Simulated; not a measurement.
All-electron atom: the flerovium ion Fl35+ in [Kr] 4d10 4f14 5s2 5p(1/2: 2, 3/2: 3) 5d10 5f(5/2: 2, 7/2: 0) (not the ground configuration). Calculated with a radial shooting solver on a logarithmic mesh with Libxc functionals: Dirac Kohn-Sham, relativistic LDA (MacDonald-Vosko exchange, VWN5 correlation), spin-unpolarised, spherical densities, finite nucleus; Fermi nuclear charge, rms radius 6.1 fm (estimated from 0.836 A^(1/3) + 0.57 fm).

Radial electron density D(r) = 4 pi r^2 rho(r):

```
   r/bohr * D(r) (the largest magnitude, 235, reaches the edge; | marks zero)
 0.000973 |                  *
 0.001106 |                    *
 0.001267 |                       *
  0.00144 |                         *
  0.00165 |                            *
 0.001875 |                               *
 0.002148 |                                   *
 0.002442 |                                      *
 0.002797 |                                         *
 0.003179 |                                           *
 0.003642 |                                             *
  0.00414 |                                               *
 0.004743 |                                                *
  0.00539 |                                                *
 0.006176 |                                                *
 0.007019 |                                               *
 0.007978 |                                             *
  0.00914 |                                           *
  0.01039 |                                         *
   0.0119 |                                        *
  0.01353 |                                        *
   0.0155 |                                         *
  0.01761 |                                           *
  0.02018 |                                              *
  0.02293 |                                                 *
  0.02628 |                                                    *
  0.02986 |                                                     *
  0.03421 |                                                    *
  0.03889 |                                                 *
  0.04455 |                                              *
  0.05063 |                                            *
  0.05801 |                                             *
  0.06593 |                                                *
  0.07554 |                                                    *
  0.08585 |                                                      *
  0.09836 |                                                    *
   0.1118 |                                              *
   0.1271 |                                        *
   0.1456 |                                     *
   0.1654 |                                      *
   0.1895 |                                         *
   0.2154 |                                         *
   0.2468 |                                     *
   0.2805 |                             *
   0.3214 |                     *
   0.3653 |                *
   0.4185 |              *
   0.4756 |             *
   0.5449 |           *
   0.6193 |       *
   0.7096 |    *
   0.8064 | *
   0.9239 |*
     1.05 *
    1.203 *
    1.367 *
    1.567 *
```

D(r) has 4 maxima, at r = 0.00535, 0.0301, 0.0865, 0.207 bohr, and minima at 0.0131, 0.0527, 0.150 bohr, inside which lie 2.27, 10.53, 30.18 electrons.

The run behind this took 0.15 s of wall time on one thread (processor not recorded).
